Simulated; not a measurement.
All-electron atom: Xe2+ in [Kr] 4d10 5s2 5p4. All-electron calculation, scalar-relativistic Kohn-Sham, AM05, spin-polarised, spherical densities, finite nucleus; open shells are filled with parallel spins first (spin-orbit coupling, left out, can overturn this in heavy ions); Fermi nuclear charge, rms radius 4.7859 fm. Program: a radial shooting solver on a logarithmic mesh with Libxc functionals.

Local quantities along the radius. ELF = 1/(1 + alpha^2) is the electron localisation function; alpha = (tau - tau_W)/tau_unif compares the Pauli kinetic energy density with that of the uniform gas (summed over spins). tau is taken from the large components.

r (bohr)    ELF    alpha
0.002701  0.999  0.02725
0.003145  0.999  0.02895
0.003661  0.999  0.03118
0.004262  0.999  0.03410
0.004922  0.999  0.03772
0.00573   0.998  0.04276
0.00667   0.998  0.04956
0.007765  0.997  0.05888
0.00904   0.995  0.07197
0.01052   0.992  0.09080
0.01225   0.986   0.1187
0.01426   0.975   0.1611
0.0166    0.951   0.2275
0.01933   0.900   0.3333
0.0225    0.799   0.5009
0.0262    0.638   0.7528
0.0305    0.462    1.078
0.03551   0.347    1.373
0.04133   0.322    1.452
0.04812   0.387    1.259
0.05602   0.521   0.9584
0.06521   0.659   0.7197
0.07592   0.739   0.5950
0.08838   0.745   0.5856
0.1029    0.665   0.7096
0.1188    0.509   0.9824
0.1383    0.356    1.345
0.161     0.335    1.410
0.1875    0.463    1.077
0.2183    0.645   0.7425
0.2541    0.749   0.5786
0.2958    0.749   0.5787
0.3444    0.602   0.8138
0.4009    0.306    1.505
0.4667    0.194    2.037
0.5433    0.375    1.291
0.6325    0.671   0.7009
0.7363    0.767   0.5510
0.8572    0.724   0.6176
0.9979    0.566   0.8763
1.162     0.358    1.338
1.352     0.279    1.607
1.574     0.397    1.234
1.833     0.632   0.7625
2.134     0.766   0.5529
2.484     0.767   0.5513
2.869     0.663   0.7122
3.34      0.431    1.148
3.888     0.170    2.213
4.526     0.037    5.090
5.269     0.005    14.19
6.134     0.000    49.36
7.141     0.000    222.8

On this mesh the ELF has minima near r = 0.041, 0.16, 0.47, 1.4 bohr, which separate the shells, and maxima near 0.088 (0.74), 0.25 (0.75), 0.74 (0.77), 2.5 (0.77).

Self-consistent cycle (total energy in hartree, residual of the potential): 1: -7437.204997, 6e+00; 2: -7439.443767, 3e+00; 3: -7440.108667, 3e-01; 4: -7440.114455, 1e-01; 5: -7440.115540, 1e-02; 6: -7440.116208, 7e-04; 7: -7440.116205, 4e-04; 8: -7440.116203, 1e-05; 9: -7440.116203, 3e-06; 10: -7440.116203, 5e-07; 11: -7440.116203, 2e-06; 12: -7440.116203, 8e-08; 13: -7440.116203, 6e-09.

The calculation behind this took 0.32 s on one thread (processor not recorded).
